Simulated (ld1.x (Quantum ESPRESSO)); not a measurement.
## Logarithmic derivatives: lead, PAW

```
Element                 : lead
Generator               : ld1.x (Quantum ESPRESSO) 7.5
Type                    : PAW
Functional              : PBE
Relativity              : fully relativistic
Frozen core             : [Kr] 4d10 4f14 5s2
Valence charge          : 20
Reference configuration : 5p6 5d10 6s2 6p0 (charge +2)
Partial waves           : 6s (bound): rcut 1.40, rcutus 1.90 bohr; 6s channel at -1.05 Ry: rcut 1.40, rcutus 1.90 bohr; 5p (bound): rcut 1.50, rcutus 1.85 bohr; 6p (bound, empty): rcut 1.50, rcutus 1.85 bohr; 5d (bound): rcut 1.70, rcutus 2.10 bohr; 5d channel at -2.1 Ry: rcut 1.70, rcutus 2.10 bohr
Local potential         : all-electron potential smoothed inside 1.60 bohr (lloc = -2)
Core correction         : Bessel-smoothed model core inside 1.00 bohr
Augmentation charge     : BESSEL, radius 1.60 bohr
```

Open shells are filled in proportion to 2j + 1 (rel_dist='average').

The phase is arctan(r·u′/u) with u = r·R(r), unwrapped; energies in Ry, scanned from -10 to 5 Ry. A pole is an energy at which the radial function vanishes at the test radius. The pseudo phase is shifted by a multiple of π to meet the all-electron one at the reference energy, and phase errors are pseudo minus all-electron; the curves can meet again beyond the range given. Levels narrower than the energy grid can be missing from the lists of poles.

For each channel, where are the poles, and over which energies does the pseudopotential scatter like the atom?

| channel | radius (bohr) | reference energy (Ry) | poles, all-electron | poles, pseudo | unbroken range about the reference energy with phases within 0.05 rad | phase error 1 Ry above the reference energy (rad) |
| --- | --- | --- | --- | --- | --- | --- |
| s | 2.31 | -2.02 | 0.32 | 0.32 | the whole range | -0.000 |
| p1/2 | 2.31 | -1.39 | -8.72, 1.83 | -8.72, 1.91 | the whole range | +0.002 |
| p3/2 | 2.31 | -1.22 | -7.05, 2.82 | -7.05, 2.89 | the whole range | +0.002 |
| d3/2 | 2.31 | -2.90 | -2.60 | -2.60 | below 0.9 | -0.000 |
| d5/2 | 2.31 | -2.70 | -2.36 | -2.36 | the whole range | -0.000 |

The ghost test of this file was not conclusive.

Phases in the s channel:

```
E (Ry)  all-electron  pseudo
-10.00         1.410   1.409
 -9.76         1.407   1.406
 -9.52         1.404   1.403
 -9.28         1.401   1.400
 -9.04         1.397   1.396
 -8.80         1.394   1.393
 -8.56         1.390   1.389
 -8.32         1.386   1.385
 -8.08         1.381   1.381
 -7.84         1.377   1.376
 -7.60         1.371   1.371
 -7.36         1.366   1.365
 -7.12         1.360   1.359
 -6.88         1.353   1.353
 -6.64         1.346   1.346
 -6.40         1.339   1.338
 -6.16         1.330   1.329
 -5.92         1.320   1.319
 -5.68         1.309   1.308
 -5.44         1.296   1.296
 -5.20         1.282   1.282
 -4.96         1.265   1.265
 -4.72         1.245   1.245
 -4.48         1.221   1.221
 -4.24         1.192   1.192
 -4.00         1.155   1.155
 -3.76         1.107   1.107
 -3.52         1.043   1.042
 -3.28         0.951   0.951
 -3.04         0.815   0.815
 -2.80         0.599   0.599
 -2.56         0.253   0.253
 -2.32        -0.220  -0.220
 -2.08        -0.663  -0.663
 -1.84        -0.963  -0.963
 -1.60        -1.149  -1.149
 -1.36        -1.269  -1.269
 -1.12        -1.351  -1.351
 -0.88        -1.411  -1.411
 -0.64        -1.457  -1.457
 -0.40        -1.494  -1.492
 -0.16        -1.523  -1.523
  0.08        -1.549  -1.548
  0.32        -1.571  -1.571
  0.56        -1.591  -1.590
  0.80        -1.609  -1.608
  1.04        -1.626  -1.625
  1.28        -1.642  -1.641
  1.52        -1.658  -1.657
  1.76        -1.674  -1.673
  2.00        -1.690  -1.689
  2.24        -1.707  -1.705
  2.48        -1.724  -1.722
  2.72        -1.743  -1.741
  2.96        -1.764  -1.761
  3.20        -1.787  -1.784
  3.44        -1.813  -1.810
  3.68        -1.845  -1.841
  3.92        -1.882  -1.878
  4.16        -1.928  -1.925
  4.40        -1.988  -1.985
  4.64        -2.067  -2.065
  4.88        -2.176  -2.179
```

Timing: a run of the calculation behind this took 2.6 s of wall time on one thread (processor not recorded).
